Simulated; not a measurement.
The thorium ion Th7+, 83 electrons, occupied as [Hg] 6p3.

Calculated with a radial shooting solver on a logarithmic mesh with Libxc functionals: scalar-relativistic Kohn-Sham, PBE, spin-polarised, spherical densities, finite nucleus; open shells are filled with parallel spins first (spin-orbit coupling, left out, can overturn this in heavy ions); Fermi nuclear charge, rms radius 5.7848 fm.

Energy parts (eV):
part                       energy
total                  -719008.46
kinetic                 837199.64
electron-nucleus      -1805902.64
Hartree                 261960.26
exchange-correlation    -12265.71

Orbitals (lengths in bohr, moments of r in powers of bohr; <r^-3> diverges for s and p1/2; r(max) is where P^2 peaks; r(90%) holds 90 % of the orbital's charge):
orbital	occ.	eigenvalue (eV)	<r^-3>	r(max)	<r^2>	r(90%)
1s up	1	-109990.1	-	0.008453	0.0002786	0.0261
1s down	1	-109990.0	-	0.008453	0.0002786	0.0261
2s up	1	-20463.38	-	0.04996	0.004174	0.0924
2s down	1	-20463.31	-	0.04996	0.004174	0.0924
2p up	3	-17150.50	43280	0.04243	0.003689	0.0897
2p down	3	-17150.39	43280	0.04243	0.003689	0.0897
3s up	1	-5188.473	-	0.1412	0.02673	0.224
3s down	1	-5188.382	-	0.1412	0.02673	0.224
3p up	3	-4262.864	10410	0.1434	0.02842	0.234
3p down	3	-4262.762	10410	0.1434	0.02842	0.234
3d up	5	-3429.546	1179	0.1171	0.02364	0.220
3d down	5	-3429.448	1179	0.1171	0.02364	0.220
4s up	1	-1363.452	-	0.3150	0.1242	0.474
4s down	1	-1363.302	-	0.3150	0.1242	0.474
4p up	3	-1060.575	2703	0.3355	0.1442	0.515
4p down	3	-1060.417	2703	0.3355	0.1442	0.515
4d up	5	-745.5280	277.7	0.3390	0.1580	0.549
4d down	5	-745.3534	277.8	0.3390	0.1580	0.548
4f up	7	-408.2548	61.22	0.2962	0.1607	0.575
4f down	7	-408.0700	61.24	0.2962	0.1607	0.575
5s up	1	-360.8666	-	0.6594	0.5420	0.983
5s down	1	-360.4625	-	0.6596	0.5418	0.983
5p up	3	-268.2810	621.8	0.7316	0.6872	1.11
5p down	3	-267.8651	622.3	0.7319	0.6853	1.11
5d up	5	-168.0851	51.77	0.8317	0.9619	1.34
5d down	5	-167.3837	52.26	0.8311	0.9503	1.33
6s up	1	-119.4555	-	1.386	2.374	2.05
6s down	1	-116.5141	-	1.374	2.352	2.04
6p up	3	-93.8072	134.3	1.598	3.166	2.37
6p down	0	-90.5348	135.2	1.591	3.182	2.38
5f up	0	-77.5196	5.867	1.100	2.010	2.00
5f down	0	-75.5323	6.181	1.079	1.945	1.97
7s up	0	-57.2752	-	2.688	8.082	3.73
7s down	0	-55.3643	-	2.687	8.187	3.76

The highest occupied level is 6p up at -93.807 eV. Spin moment in Bohr magnetons: 3. The spin density at the nucleus is -37.08 e/bohr^3 (1s -4.77, 2s 1.57, 3s 1.71, 4s 0.93, 5s 2.31, 6s -38.83). Summed over all electrons, <r^2> = 34.42 bohr^2, which gives a Langevin (diamagnetic) susceptibility term of -27.3 x 10^-6 cm^3/mol. The electron density at the nucleus is 5.728e+06 e/bohr^3 (large components only). The density falls to 0.001 e/bohr^3 at r = 3.09 bohr.

Timing: the run behind this needed 0.33 s of wall time on one thread (processor not recorded).
